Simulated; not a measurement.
`C[SiH2][GaH][Br]` + `[SiH3][SiH2]Cl` → `[Cl][GaH][Br]` + `C[SiH2][SiH2][SiH3]` at 700 K and 1 bar (redistribution).

Isolated molecules relaxed with PBE0-D4/def2-TZVP; ΔE leaves out vibrations. CBS: MP2 limit from def2 TZ/QZ plus the TZ coupled-cluster correction, frozen cores. For Br, Ga outer-core shells are correlated without core-valence functions, which leaves a few kJ/mol of doubt a bond. Scalar relativity is left out up to krypton. One conformer a species, not always the lowest.

```csv
species,CCSD(T)/CBS energy (Eh),H − E (kJ/mol),S (J/(mol·K))
`C[SiH2][GaH][Br]`,-4828.06334,242.9,514.7
`[SiH3][SiH2]Cl`,-1040.97629,178.3,420.2
`[Cl][GaH][Br]`,-4957.74201,66.7,377.2
`C[SiH2][SiH2][SiH3]`,-911.30243,354.0,551.0
```

H − E and S are ideal-gas, rigid-rotor, harmonic terms from PBE0-D4/def2-TZVP, for one conformer and one mirror image of each species. 1 Eh = 2625.50 kJ/mol, R = 8.31446 J/(mol·K).

Q: By hand: ΔE, ΔH, ΔS and ΔG.

A: ΔE = (-4957.74201) + (-911.30243) − (-4828.06334) − (-1040.97629) = -0.00481 Eh = -12.6 kJ/mol. Δ(H − E) = 66.7 + 354.0 − 242.9 − 178.3 = -0.5, so ΔH = -13.1 kJ/mol. ΔS = 377.2 + 551.0 − 514.7 − 420.2 = -6.7 J/(mol·K). ΔG = -13.1 − 700 × (-6.7)/1000 = -8.4 kJ/mol.

Q: By hand: the equilibrium constant, and the temperature at which ΔG would vanish if ΔH and ΔS stayed fixed.

A: log₁₀ K = −ΔG/(RT ln 10) = 0.6. ΔG = 0 at ΔH/ΔS = 1955 K, though so small a ΔS makes that figure unsure.

TΔS isn't small against ΔH here. A doubt of 5 kJ/mol in ΔE shifts log₁₀ K by 0.4 here. Other conformers and mirror images would add mixing entropy, several J/(mol·K) or more a flexible species. Modes under 60 cm⁻¹, often nearly free rotors, make the harmonic entropy too high. These are equilibria of isolated gas molecules and say nothing of rates. Largest T1 diagnostic: 0.012 (customary marks: 0.02 for closed shells, 0.045 for open ones).

Wall times of runs on species here (4 to 14 atoms): PBE0-D4/def2-TZVP relaxation (4 runs), 9 s to 1.7 min each; PBE0-D4/def2-TZVP vibrational analysis (4 runs), 33 s to 3.1 min each. They ran on 2 to 4 threads of AMD EPYC 7B13 or AMD EPYC 9R45 (where recorded). Some hosts were shared with other jobs. The program was a development build.
